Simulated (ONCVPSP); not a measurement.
**nickel (Ni): ONCV pseudisation with BLYP, scalar-relativistic reference atom.**

ONCVPSP 4.0.1 input, shortened (lines: element, Z, core and valence counts, functional; n l f; lmax; l rc ep ncon nbas qcut; lloc lpopt rc5 dvloc0; l nproj debl; icmod fcfact rcfact), BLYP, scalar-relativistic:

```
  Ni 28.00    3    5  -106131      upf
    1    0    2.00
    2    0    2.00
    2    1    6.00
    3    0    2.00
    3    1    6.00
    3    2    8.00
    4    0    1.75
    4    1    0.25
    2
    0    1.05    0.00    4    8   11.80
    1    1.25    0.00    3    6   10.40
    2    1.70    0.00    4    9   10.50
    4    1    0.80   -1.00
    0    2    2.80
    1    2    0.50
    2    1    3.70
    2    0.50    1.05
```

All-electron outer shells of the reference configuration (BLYP, scalar-relativistic, ld1.x):

| shell | level (eV) | outermost node (bohr) | outermost maximum (bohr) |
| --- | --- | --- | --- |
| 2s | -982.47 | 0.07 | 0.21 |
| 2p | -845.55 | – | 0.16 |
| 3s | -111.31 | 0.30 | 0.64 |
| 3p | -71.73 | 0.27 | 0.65 |
| 3d | -9.31 | – | 0.63 |
| 4s | -5.96 | 0.92 | 2.21 |
| 4p | -1.45 | 1.00 | 3.14 |

Task: Does the generator finish with these settings?

Result: Yes, a potential is produced and its reference levels are reproduced.

Task: Estimate the cutoffs (Ha) at which the residual kinetic energy of the hardest occupied pseudo-wave falls to 1 and 0.1 mHa per electron.

Result: 51 Ha and 60 Ha.

Task: What does a ghost test show?

Result: No bound ghost flagged; no localised positive-energy state flagged.

Task: Which valence shell sets the plane-wave cutoff?

Result: 3s: 51 Ha for 1 mHa per electron, against 43 Ha for 4s.

Its largest configuration-test error is +1.3 meV (3s2 3p6 3d8 4s0 4p2). 1 of 4 tests not solved or not reliable.

Cost: the ONCVPSP run behind this took 3 s on one thread (processor not recorded).
